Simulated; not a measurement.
Q: Isoelectronic series with 78 electrons, each ion in its NIST ground configuration. Calculated with a radial shooting solver on a logarithmic mesh with Libxc functionals: scalar-relativistic Kohn-Sham, LDA (Slater exchange, Perdew-Wang correlation), spin-unpolarised, spherical densities, finite nucleus; Fermi nuclear charge, rms radius of each element as measured or else 0.836 A^(1/3) + 0.57 fm. Total energies (hartree) and orbital eigenvalues (eV) (* marks an orbital that is empty in some or all of the ions):

ion        configuration  E (hartree)        6s*         5d         5p
Pt     [Xe] 4f14 5d9 6s1  -18399.4165    -5.9566    -6.3774   -56.2902
Hg2+      [Xe] 4f14 5d10  -19606.1395   -23.7680   -29.0758   -86.1127
Pb4+      [Xe] 4f14 5d10  -20861.3177   -48.4607   -61.9421  -127.3471
Po6+      [Xe] 4f14 5d10  -22165.6788   -78.1630  -101.4640  -175.5976
Rn8+      [Xe] 4f14 5d10  -23520.0453  -112.4307  -146.8721  -230.0342
Ra10+     [Xe] 4f14 5d10  -24925.8943  -151.0480  -197.7597  -290.2475
Th12+     [Xe] 4f14 5d10  -26384.1119  -193.9001  -253.8829  -356.0103
U14+      [Xe] 4f14 5d10  -27896.0671  -240.9335  -315.0825  -427.1876
Cm18+     [Xe] 4f14 5d10  -31088.3684  -347.5246  -452.3052  -585.4904
Cf20+     [Xe] 4f14 5d10  -32771.4138  -407.1228  -528.1952  -672.5430
Fm22+     [Xe] 4f14 5d10  -34514.9190  -470.9862  -608.8777  -764.8454
No24+     [Xe] 4f14 5d10  -36321.3846  -539.1888  -694.3221  -862.3999
Rf26+     [Xe] 4f14 5d10  -38192.3825  -611.8038  -784.5073  -965.2199

Estimate the row of Pu16+ ([Xe] 4f14 5d10).

A: E (hartree) -29463.4133; 6s* -292.1350; 5d -381.2493; 5p -503.6973.

Timing: 14 timed runs behind this took 0.13 to 3 s of wall time each (median 0.14 s), on one thread of Arm Neoverse V2. The hosts were shared with other jobs.
